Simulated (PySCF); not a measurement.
# ¹⁵N chemical shifts

[PySCF 2.14.0 with density-fitted response routines: coordinates at the GFN2-xTB level; shielding tensors at PBE0/pcSseg-1 (GIAO); a single conformation; rapidly exchanging positions averaged; non-relativistic; no solvent]

Shieldings were converted by a linear fit to measured shifts: ¹⁵N (scatter 6.3 ppm rms vs CH3NO2, solution or neat liquid). Occasional misses reach two or three times the rms, and more in compound classes unlike the fitted ones.

Question: Give the ¹⁵N shifts of `COCCc1ncsn1`, `N#C[C@@H]1CC[C@H]2O[C@H]2C1`, `O[C@H](C[SiH3])c1ncco1`, `CN(C)[SiH3]`.

Answer: 
| compound | environment | δ (ppm) |
| --- | --- | --- |
| [CH3:1][O:2][CH2:3][CH2:4][c:5]1[n:6][cH:7][s:8][n:9]1 | N6: pyridine-type nitrogen of an azole | -78.9 |
| [CH3:1][O:2][CH2:3][CH2:4][c:5]1[n:6][cH:7][s:8][n:9]1 | N9: pyridine-type nitrogen of an azole | -109.7 |
| N#C[C@@H]1CC[C@H]2O[C@H]2C1 | nitrile nitrogen | -118.7 |
| O[C@H](C[SiH3])c1ncco1 | pyridine-type nitrogen of an azole | -133.9 |
| CN(C)[SiH3] | nitrogen bonded to 2 C, Si | -386.1 |

Question: Order these by ¹⁵N shift, lowest first.
A. C=C1O[Si@@H](N)C=C[C@@H]1O
B. C=CC(=C)/C=C/C(N)=O
C. N#C[C@@H]1CC[C@H]2O[C@H]2C1
D. C=C[Si@H](N=C)C(=O)OC

Answer: A (-373.5 ppm, nitrogen bonded to Si, 2 H), B (-287.3 ppm, amide-type nitrogen), C (-118.7 ppm, nitrile nitrogen), D (-7.7 ppm, imine nitrogen).

Time and hardware: 8 timed runs behind this (PBE0/pcSseg-1 NMR shielding; inputs of 13 to 18 atoms) took 7 s to 2.4 min of wall time each (median 29 s), on one thread of various AMD EPYC, Arm Neoverse and Intel Xeon processors (where recorded). Some hosts were shared with other jobs, which can slow a run.
